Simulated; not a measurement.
Reactions of `O=[CH][GeH2][SeH]`.

Program: an electronic-structure code. Geometries: PBE0-D4/def2-TZVP. ΔE: electronic, gas phase. CBS: MP2 limit from def2 TZ/QZ plus the TZ coupled-cluster correction, frozen cores. This one scheme is used for every species, atoms too. DFT in def2-TZVPP. No spin–orbit coupling; open shells (•) take unrestricted orbitals. Spin–orbit coupling would lower the free atoms: a little for C, O; clearly for Ge, Se. For Ge, Se outer-core shells are correlated without core-valence functions, so the limit isn't a true one: a few kJ/mol of doubt a bond, and 10 to 20 or more in all where bonds break to atoms. Scalar relativity is left out up to krypton. One conformer a species, not always the lowest.

| reaction | B2PLYP (kJ/mol) | CCSD(T)/CBS(def2) (kJ/mol) |
| --- | --- | --- |
| `O=[CH][GeH2][SeH]` + HCl → `[Cl][GeH2][SeH]` + `C=O` | -89 | -87 |
| `O=[CH][GeH2][SeH]` + HCl → `O=[CH][GeH2][Cl]` + H₂Se | -14 | -10 |
| `O=[CH][GeH2][SeH]` + `CC[SiH3]` → `[SiH3]CC[SeH]` + `O=[CH][GeH3]` | 107 | 104 |
| `O=[CH][GeH2][SeH]` + NH₃ → `[NH2][GeH2][CH]=O` + H₂Se | 61 | 62 |
| `O=[CH][GeH2][SeH]` + `CCl` → `Cl[CH2][GeH2][SeH]` + `C=O` | 4 | -3 |
| `O=[CH][GeH2][SeH]` + `C1=NC1` → `[SeH]C1=NC1` + `O=[CH][GeH3]` | 78 | 84 |
| `O=[CH][GeH2][SeH]` + CH₃OH → `C[O][GeH2][SeH]` + `C=O` | -55 | -54 |
| `O=[CH][GeH2][SeH]` + `[AlH3]` → `O=[CH][GeH2][AlH2]` + H₂Se | 28 | 25 |
| `O=[CH][GeH2][SeH]` + CH₄ → `[CH3][GeH2][CH]=O` + H₂Se | 78 | 75 |
| `O=[CH][GeH2][SeH]` → C• + Ge• + 4 H• + O• + Se• | 2543 | 2589 |

Largest T1 diagnostic: 0.015, for `C=O`.

Wall times of runs on species here (2 to 12 atoms): PBE0-D4/def2-TZVPP single point (21 runs), 0.2 to 7 s each on 2 to 4 threads; CCSD(T)/def2-TZVPP single point (21 runs), 0.25 s to 4.3 min each on 2 to 4 threads, plus one NVIDIA H100 GPU for 2 of the runs. They ran on various AMD EPYC, Arm Neoverse and Intel Xeon processors (where recorded). Some hosts and some GPUs were shared, so the times are rough. The program was a development build.
